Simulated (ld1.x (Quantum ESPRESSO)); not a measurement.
# Logarithmic derivatives: niobium, PAW

```
Element                 : niobium (Nb)
Generator               : ld1.x (Quantum ESPRESSO) 7.5
Type                    : PAW
Functional              : PBEsol
Relativity              : scalar-relativistic
Frozen core             : [Ar] 3d10
Valence charge          : 13
Reference configuration : 4s2 4p6 4d4 5s1 5p0
Partial waves           : 4s (bound): rcut 1.55, rcutus 1.85 bohr; 5s (bound): rcut 1.55, rcutus 1.85 bohr; 4p (bound): rcut 1.80, rcutus 2.20 bohr; 5p (bound, empty): rcut 1.80, rcutus 2.20 bohr; 4d (bound): rcut 2.45, rcutus 2.90 bohr; 4d channel at 2.95 Ry: rcut 2.45, rcutus 2.90 bohr
Local potential         : all-electron potential smoothed inside 1.40 bohr (lloc = -1)
Core correction         : a·sin(br)/r model core inside 1.35 bohr
Augmentation charge     : BESSEL, radius 1.75 bohr
```

The phase is arctan(r·u′/u) with u = r·R(r), unwrapped; energies in Ry, scanned from -6 to 5 Ry. A pole is an energy at which the radial function vanishes at the test radius. The pseudo phase is shifted by a multiple of π to meet the all-electron one at the reference energy, and phase errors are pseudo minus all-electron; the curves can meet again beyond the range given. Levels narrower than the energy grid can be missing from the lists of poles. n/a: not evaluated, since a narrow level or a reset projector energy made the automatic matching unsafe.

Q: For each channel, where are the poles, and over which energies does the pseudopotential scatter like the atom?

A:

| channel | radius (bohr) | reference energy (Ry) | poles, all-electron | poles, pseudo | unbroken range about the reference energy with phases within 0.05 rad | phase error 1 Ry above the reference energy (rad) |
| --- | --- | --- | --- | --- | --- | --- |
| s | 3.13 | -0.29 | 1.33 | 1.33 | n/a | n/a |
| p | 3.13 | -0.08 | -2.50, 2.26 | -5.41, -2.50, 2.11 | -5.4 to 3.1 | -0.011 |
| d | 3.13 | -0.22 | 0.08, 4.06 | 0.08, 4.04 | the whole range | -0.005 |

The ghost test of this file was not conclusive. Its overlap operator is not positive definite in a basis up to 400 Ry (lowest eigenvalue p -0.29), so the file is unfit for use: the generalised eigenproblem breaks down once the basis is large enough, and its test numbers describe a broken file.

Phases in the p channel:

| E (Ry) | all-electron | pseudo |
| --- | --- | --- |
| -6.00 | 1.435 | 4.577 |
| -5.48 | 1.427 | 4.581 |
| -4.96 | 1.419 | 1.417 |
| -4.44 | 1.409 | 1.407 |
| -3.92 | 1.395 | 1.394 |
| -3.40 | 1.376 | 1.375 |
| -2.88 | 1.335 | 1.333 |
| -2.36 | -1.728 | -1.728 |
| -1.84 | -1.804 | -1.805 |
| -1.32 | -1.862 | -1.863 |
| -0.80 | -1.955 | -1.956 |
| -0.28 | -2.171 | -2.172 |
| 0.24 | -2.993 | -2.996 |
| 0.76 | -4.196 | -4.207 |
| 1.28 | -4.523 | -4.534 |
| 1.80 | -4.647 | -4.662 |
| 2.32 | -4.719 | -4.742 |
| 2.84 | -4.776 | -4.813 |
| 3.36 | -4.833 | -4.910 |
| 3.88 | -4.911 | -5.129 |
| 4.40 | -5.058 | -6.300 |
| 4.92 | -5.552 | -7.458 |

Time and hardware: the run behind this took 7.4 s (wall time) on one thread (processor not recorded).
